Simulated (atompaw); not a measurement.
**Varying the PAW (atompaw) potential for Hf (Z = 72)**

Base potential:

Hf, PAW, made with atompaw 4.2.0.5 (LDA (PW92), scalar-relativistic). Core [Xe] 4f14, reference 5d2.5 6s1.5 6p0. Waves: 6s (bound): rc 3.00 bohr; 6s channel at 0.45 Ry: rc 2.30 bohr; 6p (bound, empty): rc 3.00 bohr; 6p channel at 2.3 Ry: rc 3.00 bohr; 5d (bound): rc 2.35 bohr; 5d channel at 2.4 Ry: rc 2.35 bohr. Local part: troulliermartins scheme with l = 3 at 0.5 Ry, radius 2.20 bohr. Core correction: smooth core density matched at 2.65 bohr. Augmentation charge: sinc compensation charge, radius 2.55 bohr; PAW radius 3.00 bohr; waves and projectors: custom polynom gramschmidtortho.

All-electron outer shells of the reference configuration (LDA (PW92), scalar-relativistic, ld1.x):

| shell | level (eV) | outermost node (bohr) | outermost maximum (bohr) |
| --- | --- | --- | --- |
| 5p | -35.01 | 0.60 | 1.16 |
| 4f | -16.28 | – | 0.45 |
| 6s | -5.06 | 1.37 | 2.89 |
| 5d | -2.47 | 0.67 | 1.73 |
| 6p | -1.40 | 1.67 | 4.15 |

Cutoffs, loose and tight: the cutoffs (Ry, on a coarse ladder) from which the occupation-weighted sum of valence levels, in a spherical-Bessel basis at the reference potential, stays within 10 and 1 mRy of its value at 400 Ry. They see the waves, projectors and local potential, not the compensation charge or the core. A dash means not determined.

A true bound ghost makes a file unfit for plane-wave use even where its test errors are small: the radial tests pick states by their node count and pass the ghost by.

| change | outcome | cutoff, loose | cutoff, tight | bound ghosts |
| --- | --- | --- | --- | --- |
| base | generated | 21 Ry | 30 Ry | p, d, s |
| core correction smooth core density matched at 1.48 bohr | generated | 21 Ry | 30 Ry | p, d, s |
| augmentation sinc compensation charge, radius 2.55 bohr; PAW radius 3.00 bohr; waves and projectors: custom polynom2 7 10 vanderbiltortho | failed: atompaw: The overlap operator has at least one negative eigenvalue! | – | – | – |
| local potential troulliermartins scheme with l = 3 at 0.5 Ry, radius 2.94 bohr | failed: atompaw: The overlap operator has at least one negative eigenvalue! | – | – | – |
| augmentation besselshape compensation charge, radius 2.55 bohr; PAW radius 3.00 bohr; waves and projectors: custom polynom gramschmidtortho | generated | 21 Ry | 30 Ry | p, d, s |
| wave 6p channel at 2.3 Ry: rc 3.00 bohr becomes 6p channel at -0.08 Ry: rc 3.00 bohr | generated | 21 Ry | 30 Ry | d, p, s |
| augmentation sinc compensation charge, radius 1.58 bohr; PAW radius 3.00 bohr; waves and projectors: custom polynom gramschmidtortho | generated | 21 Ry | 30 Ry | p, d, s |
| wave 6p channel at 2.3 Ry: rc 3.00 bohr becomes 6p channel at 2.3 Ry: rc 2.66 bohr | generated | 21 Ry | 30 Ry | d, p, s |
| augmentation sinc compensation charge, radius 2.55 bohr; PAW radius 3.00 bohr; waves and projectors: modrrkj vanderbiltortho | failed: atompaw: The overlap operator has at least one negative eigenvalue! | – | – | – |

Question: What comes out with this change to the base: functional PBEsol?

Answer: outcome: generated; cutoff, loose: 25 Ry; cutoff, tight: 30 Ry; bound ghosts: p, d, s.

Question: What comes out with this change to the base: reference 5d2 6s0.5 6p0?

Answer: outcome: generated; cutoff, loose: 15 Ry; cutoff, tight: 25 Ry; bound ghosts: p, s.

Timing: 11 timed runs behind this (3 unconverged or failed) lasted 33 s to 1.8 min of wall time each (median 52 s), on one thread (processor not recorded).
